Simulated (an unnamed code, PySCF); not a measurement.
C2HCl2, SMILES Cl[C]=CCl (connectivity only; charge and spin as stated), charge +1, multiplicity 1. Atoms are numbered in the order given.

```xyz
5

Cl    -0.2580     2.0782     0.0000
C      0.2463     0.6018     0.0000
C      0.6791    -0.6232     0.0000
Cl    -0.3383    -1.9723     0.0000
H      1.7770    -0.7667     0.0000
```
Charge +1, spin multiplicity 1.

Coordinates come from a PBE0-D3(BJ)/def2-SVP optimisation. The spin state was assumed, not searched. The isomer is the one that the SMILES or the coordinates give; other isomers of the formula were not compared.

Two levels are set side by side: PBE-D3(BJ)/def2-SVP (unnamed code) and PBE0-D3(BJ)/def2-SVP (unnamed code). Each level has its own optimised geometry; the coordinates shown are those of the second. Frequencies come from the Hessian of PySCF at each geometry. Differences are taken from unrounded values.

```csv
quantity,PBE0-D3(BJ)
mean bond length (Å),1.414
bond Cl1–C2 (Å),1.560
bond C2–C3 (Å),1.299
bond C3–Cl4 (Å),1.690
bond C3–H5 (Å),1.107
highest harmonic wavenumber (cm⁻¹),3095
mean harmonic wavenumber (cm⁻¹),1041
zero-point energy (kcal/mol),13.39
```

Problem. What does PBE-D3(BJ) give, and how far is it from PBE0-D3(BJ)? (An estimate is asked for; the answer gives what the named calculation found.)

Solution. 
```csv
quantity,PBE-D3(BJ),PBE-D3(BJ) minus PBE0-D3(BJ)
mean bond length (Å),1.427,0.013
bond Cl1–C2 (Å),1.572,0.011
bond C2–C3 (Å),1.311,0.012
bond C3–Cl4 (Å),1.712,0.022
bond C3–H5 (Å),1.112,0.005
highest harmonic wavenumber (cm⁻¹),3036,-59
mean harmonic wavenumber (cm⁻¹),1003,-38
zero-point energy (kcal/mol),12.91,-0.49
```

GGA bonds tend to be longer and softer than those of functionals with exact exchange. Differences between two approximate levels are no errors against the true value.
